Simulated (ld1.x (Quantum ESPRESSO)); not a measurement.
## Before and after: TM potential for Po

Po (Z = 84), norm-conserving Troullier–Martins (Kleinman–Bylander form), made with ld1.x (Quantum ESPRESSO) 7.5 (PBE, scalar-relativistic). Core [Xe] 4f14, reference 5d10 6s1 6p5. Waves: 6s (bound): rc 1.55 bohr; 6p (bound): rc 2.00 bohr; 5d (bound): rc 1.05 bohr. Local part: all-electron potential smoothed inside 1.90 bohr (lloc = -1). Core correction: a·sin(br)/r model core, default radius (core density twice the valence density).

Change: wave 6s (bound): rc 1.55 bohr becomes 6s (bound): rc 1.68 bohr.

Cutoffs: the cutoffs (Ry, on a coarse ladder) from which the occupation-weighted sum of valence levels, in a spherical-Bessel basis at the reference potential, stays within 10 and 1 mRy of its value at 400 Ry; they do not see the model core or the augmentation charge, which bear on the density cutoff. Errors are all-electron minus pseudo energies relative to the spin-unpolarised reference configuration.

Task: Predict the effect on cutoff, ghosts and configuration errors.

Result: The potential gets neither clearly harder nor softer (90 Ry and 160 Ry → 90 Ry and 160 Ry); both files keep a bound ghost (s); the number of tests that count goes from 7 to 6; of the 6 tests that both files solve, the error grows in 0 and shrinks in 4 by more than 15 % and 0.3 meV (median size 12.1 → 9.3 meV). That the errors move this way runs against the usual rule that smaller radii transfer better.

```csv
quantity,base,changed
"cutoff, loose",90 Ry,90 Ry
"cutoff, tight",160 Ry,160 Ry
loose cutoff by channel (10 mRy a level),"s 35 Ry, p 10 Ry, d 50 Ry","s 30 Ry, p 10 Ry, d 50 Ry"
bound ghosts,s,s
"tests counted (converged, no solver errors)",7 of 7,6 of 7
"error for 5d10 6s2 6p4, meV [ΔE -11.46 eV]",-5.5,-1.9
"error for 5d10 6s2 6p3, meV [ΔE -2.25 eV]",-14,-11
"error for 5d10 6s2 6p2, meV [ΔE 14.75 eV]",-20,-17
"error for 5d10 6s1 6p4, meV [ΔE 9.91 eV]",+1.3,+1.5
"error for 5d10 6s2 6p1, meV [ΔE 40.26 eV]",-37,-30
"error for 5d10 6s2 6p3.5, meV [ΔE -7.77 eV]",-10,-7.1
s: phases at 2.20 bohr within 0.05 rad from the reference energy up to (Ry; the scan ends near 5),to the end of the scan,to the end of the scan
p: phases at 2.20 bohr within 0.05 rad from the reference energy up to (Ry; the scan ends near 5),0.4,0.4
d: phases at 2.20 bohr within 0.05 rad from the reference energy up to (Ry; the scan ends near 5),1.5,1.5
```

Changed file: Tests not counted: 5d9 6s2 6p5 (solver errors, printed error -2214 eV). A true bound ghost makes a file unfit for plane-wave use even where its test errors are small: the radial tests pick states by their node count and pass the ghost by. Where a test does run into it, the solver fails or the error is huge.

The phases are scanned on a grid, which can step over a narrow ghost, so a range of agreement may be shorter than given.

Timing: of two timed runs behind this, the shorter needed 2 s of wall time and the longer 2.5 s, on one thread (processor not recorded).
